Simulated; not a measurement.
All-electron atom: Fm+ in [Rn] 5f9.5 6d1.5 7s2 (fractional occupations, a model configuration).

All-electron calculation, Dirac Kohn-Sham, PBE, spin-unpolarised, spherical densities, point nucleus; open shells are shared between the two j in proportion to 2j + 1. Program: a radial shooting solver on a logarithmic mesh with Libxc functionals.

Energy parts (Ry):
| part | energy |
|---|---|
| total | -69844.2990 |
| kinetic | 90598.6546 |
| electron-nucleus | -184888.2335 |
| Hartree | 25566.2935 |
| exchange-correlation | -1121.0137 |

Orbitals (lengths in bohr, moments of r in powers of bohr):
orbital     occ.  eigenvalue (Ry)      <r^2>  small-component weight
1s1/2          2        -10480.12  0.0002039                1.56e-01
2s1/2          2        -2023.274   0.002964                3.74e-02
2p1/2          2        -1954.764   0.002003                3.75e-02
2p3/2          4        -1524.342   0.003160                3.05e-02
3s1/2          2        -525.0394    0.01928                1.30e-02
3p1/2          2        -494.1590    0.01718                1.29e-02
3p3/2          4        -392.8084    0.02321                1.08e-02
3d3/2          4        -346.1007    0.01723                1.07e-02
3d5/2          6        -326.6717    0.01880                1.03e-02
4s1/2          2        -141.1797    0.08791                4.86e-03
4p1/2          2        -126.9836    0.08685                4.75e-03
4p3/2          4        -99.46570     0.1126                3.95e-03
4d3/2          4        -77.58666     0.1096                3.74e-03
4d5/2          6        -72.71231     0.1173                3.55e-03
4f5/2          6        -43.88805     0.1061                3.21e-03
4f7/2          8        -42.53395     0.1097                3.13e-03
5s1/2          2        -33.66961     0.3587                1.69e-03
5p1/2          2        -27.83474     0.3826                1.58e-03
5p3/2          4        -20.68756     0.4953                1.28e-03
5d3/2          4        -12.26158     0.5951                1.07e-03
5d5/2          6        -11.19804     0.6402                1.00e-03
6s1/2          2         -5.72480      1.671                4.33e-04
6p1/2          2         -3.92385      2.042                3.54e-04
6p3/2          4         -2.70201      2.861                2.52e-04
5f5/2    4.07143         -1.90075      1.227                5.78e-04
5f7/2    5.42857         -1.73724      1.299                5.52e-04
7s1/2          2         -0.89221      11.06                6.34e-05
6d3/2        0.6         -0.80881      6.413                1.12e-04
6d5/2        0.9         -0.72889      7.250                9.86e-05

The highest occupied level is 6d5/2 at -9.917 eV. Summed over all electrons, <r^2> = 76.92 bohr^2, which gives a Langevin (diamagnetic) susceptibility term of -60.9 x 10^-6 cm^3/mol.

Run time: the run behind this needed 0.27 s (wall time) on one thread (processor not recorded).
